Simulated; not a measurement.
By single points with B3LYP-D3(BJ)/def2-SVP it is the lowest of the spin states computed. This state lies 3.11 eV below the relaxed state of multiplicity 3. def2 core potentials replace the inner electrons of I.

B3LYP has the VWN-RPA correlation part, as in Gaussian. 

## C20H20Cu4I4N4 with the pieces (SMILES) c1ccncc1 (charge 0, multiplicity 1)

These are the program with B3LYP-D3(BJ)/def2-SVP // PBE-D3(BJ)/def2-SVP values and carry that method's errors.

| Quantity | Result |
|---|---|
| HOMO | -4.93 eV |
| dipole moment | 0.102 e·Å |
| LUMO | -1.29 eV |
| HOMO–LUMO gap | 3.64 eV |
| vertical ionisation energy (Delta-SCF) | 6.18 eV |
| total energy | -237980.51 eV |

```xyz
52

Cu     0.7705     1.0541     0.6944
Cu     0.8847    -0.9931    -0.7713
Cu    -0.8700     0.7658    -1.1988
Cu    -1.0381    -0.7060     0.8345
I     -1.6100    -1.7733    -1.6875
I     -1.7655     1.8160     1.3512
I      1.4916    -1.4816     1.7655
I      1.6555     1.5581    -1.8078
C      3.6986     3.2782     3.8186
C      4.1079     3.0637     2.4943
C      3.2088     2.4780     1.5951
N      1.9605     2.1131     1.9541
C      1.5643     2.3195     3.2281
C      2.3999     2.8989     4.1895
H      4.3816     3.7344     4.5513
H      5.1152     3.3447     2.1539
H      3.4779     2.2893     0.5420
H      0.5333     2.0081     3.4645
H      2.0312     3.0470     5.2149
C      3.8636    -3.4336    -3.6813
C      2.7699    -2.7169    -4.1905
C      1.9217    -2.0536    -3.2970
N      2.1157    -2.0794    -1.9607
C      3.1657    -2.7684    -1.4689
C      4.0629    -3.4588    -2.2932
H      4.5508    -3.9648    -4.3575
H      2.5707    -2.6669    -5.2708
H      1.0483    -1.4779    -3.6437
H      3.2739    -2.7542    -0.3706
H      4.9051    -4.0064    -1.8454
C     -3.8631     3.7575    -3.5076
C     -4.2016     2.4061    -3.3434
C     -3.2844     1.5501    -2.7223
N     -2.0837     1.9761    -2.2772
C     -1.7556     3.2767    -2.4344
C     -2.6144     4.1982    -3.0439
H     -4.5624     4.4573    -3.9900
H     -5.1678     2.0114    -3.6904
H     -3.4990     0.4788    -2.5689
H     -0.7614     3.5688    -2.0574
H     -2.3019     5.2474    -3.1490
C     -3.5081    -3.7003     3.7057
C     -2.6627    -4.1842     2.6949
C     -1.9983    -3.2671     1.8729
N     -2.1433    -1.9316     2.0141
C     -2.9572    -1.4644     2.9836
C     -3.6569    -2.3130     3.8507
H     -4.0432    -4.3950     4.3712
H     -2.5129    -5.2628     2.5400
H     -1.3224    -3.5941     1.0656
H     -3.0377    -0.3658     3.0517
H     -4.3078    -1.8840     4.6274
```
